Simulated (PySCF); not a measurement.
C2H9GeNSi.
SMILES: `C=C[N]([GeH3])[SiH3]`

The closed-shell SCF was solved with PySCF and density fitting under several settings on one GFN2-xTB geometry (grid level 2 and gas phase unless stated).

| settings | basis functions | SCF cycles | E (Eh) | HOMO (eV) | LUMO (eV) | dipole (D) |
| --- | --- | --- | --- | --- | --- | --- |
| PBE0/pcSseg-1 | 161 | 12 | -2502.0596 | -6.18 | 0.27 | 0.77 |
| PBE0/def2-SVPD | 194 | 12 | -2501.8646 | -6.21 | 0.10 | 0.75 |
| B97-D/aug-cc-pVDZ, IEF-PCM chloroform | 213 | 13 | -2503.7521 | -5.01 | -0.57 | 1.06 |
| CAM-B3LYP/3-21G, IEF-PCM benzene, grid level 4, energy threshold 1e-06 Eh | 80 | 7 | -2490.5561 | -6.96 | 1.95 | 1.01 |

Question: Estimate the rows for these settings: (1) LC-wPBE/pcSseg-1; (2) PBE/STO-3G, grid level 1, start guess vsap; (3) PBE0/STO-3G.

Answer: 
| settings | basis functions | SCF cycles | E (Eh) | HOMO (eV) | LUMO (eV) | dipole (D) |
| --- | --- | --- | --- | --- | --- | --- |
| LC-wPBE/pcSseg-1 | 161 | 12 | -2502.1721 | -8.77 | 2.52 | 0.79 |
| PBE/STO-3G, grid level 1, start guess vsap | 51 | 20 | -2473.1789 | -1.56 | 3.84 | 1.86 |
| PBE0/STO-3G | 51 | 11 | -2473.4273 | -2.90 | 5.02 | 1.79 |

Question: Over all rows, what range does the HOMO–LUMO gap span?

Answer: From 4.44 eV (B97-D/aug-cc-pVDZ, IEF-PCM chloroform) to 11.29 eV (LC-wPBE/pcSseg-1). The functional of the narrowest has no exact exchange, that of the widest range-separated exact exchange.

Question: And the dipole moment?

Answer: From 0.75 D (PBE0/def2-SVPD) to 1.86 D (PBE/STO-3G, grid level 1, start guess vsap); the largest is 2.48 times the smallest, and the median is 1.01 D.

Question: Compare two rows with the functional PBE0: PBE0/STO-3G and PBE0/def2-SVPD. Which energy is lower, and by how much?

Answer: PBE0/def2-SVPD (194 functions) lies 28.4373 Eh or 17845 kcal/mol below PBE0/STO-3G (51 functions).

B97-D ran without the empirical dispersion term, which would shift the total energy alone. Cycle counts include a coarse-grid stage where the run had one. One conformer (not necessarily the lowest) at the GFN2-xTB geometry, without vibrations or thermal averaging. GFN2-xTB frequencies show an imaginary mode (34i cm⁻¹), so this geometry is no minimum at that level.

Shape of the structure used: `[CH2:1]=[CH:2][N:3]([SiH3:4])[GeH3:5]`: C1–C2–N3–Si4 180°.

Wall times with 14 atoms in the input: PBE0/STO-3G NMR shielding, 3.6 s; PBE/STO-3G indirect spin-spin coupling, 7.1 s; CAM-B3LYP/3-21G NMR shielding, 13 s; TDDFT PBE0/def2-SVPD, 20 s; PBE0/pcSseg-1 NMR shielding, 22 s; B97-D/aug-cc-pVDZ indirect spin-spin coupling, 25 s; LC-wPBE/pcSseg-1 NMR shielding, 27 s. They ran on one thread of Arm Neoverse V1 or Arm Neoverse V2. Each time covers all that its run computed. The hosts were shared with other jobs, which can slow a run.
